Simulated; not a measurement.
The numbers below are computed, except where a source is named.
Species: Lv II. Configuration: [Rn] 5f14 6d10 7s1 7p4 (not the ground configuration).

Code: a radial shooting solver on a logarithmic mesh with Libxc functionals. Model: scalar-relativistic Kohn-Sham, r2SCAN, spin-polarised, spherical densities, finite nucleus; open shells are filled with parallel spins first (spin-orbit coupling, left out, can overturn this in heavy ions); meta-GGA in the generalised Kohn-Sham scheme; Fermi nuclear charge, rms radius 6.12 fm (estimated from 0.836 A^(1/3) + 0.57 fm).

Energy parts (eV):
part                       energy
total                 -1405498.69
kinetic                1924720.70
electron-nucleus      -3801925.52
Hartree                 491555.75
exchange-correlation    -19849.63

Orbitals (lengths in bohr, moments of r in powers of bohr; r(90%) holds 90 % of the orbital's charge):
orbital,occ.,eigenvalue (eV),r(90%)
1s up,1,-212214.9,0.0176
1s down,1,-212214.8,0.0176
2s up,1,-44066.45,0.0611
2s down,1,-44066.43,0.0611
2p up,3,-32187.78,0.0654
2p down,3,-32187.75,0.0654
3s up,1,-11952.44,0.149
3s down,1,-11952.40,0.149
3p up,3,-8794.508,0.168
3p down,3,-8794.472,0.168
3d up,5,-7017.911,0.160
3d down,5,-7017.877,0.160
4s up,1,-3502.743,0.307
4s down,1,-3502.675,0.307
4p up,3,-2481.466,0.352
4p down,3,-2481.398,0.352
4d up,5,-1804.095,0.372
4d down,5,-1804.021,0.372
4f up,7,-1195.446,0.363
4f down,7,-1195.379,0.363
5s up,1,-957.3895,0.594
5s down,1,-957.2763,0.594
5p up,3,-616.8142,0.696
5p down,3,-616.7102,0.696
5d up,5,-365.9288,0.794
5d down,5,-365.7883,0.794
5f up,7,-138.0756,0.955
5f down,7,-137.9013,0.955
6s up,1,-203.8009,1.18
6s down,1,-203.5784,1.18
6p up,3,-106.7480,1.49
6p down,3,-106.5720,1.48
6d up,5,-37.4393,2.06
6d down,5,-36.5950,2.01
7s up,1,-32.3843,2.77
7s down,0,-29.7112,2.73
7p up,3,-14.1076,3.92
7p down,1,-11.6008,4.16

The highest occupied level is 7p down at -11.601 eV. The configuration is held as typed, so some empty levels lie below it. The electron density at the nucleus is 5.914e+07 e/bohr^3 (large components only). The density falls to 0.001 e/bohr^3 at r = 4.57 bohr. Summed over all electrons, <r^2> = 83.58 bohr^2, which gives a Langevin (diamagnetic) susceptibility term of -66.2 x 10^-6 cm^3/mol.

Timing: the run behind this needed 0.25 s on one thread (processor not recorded).
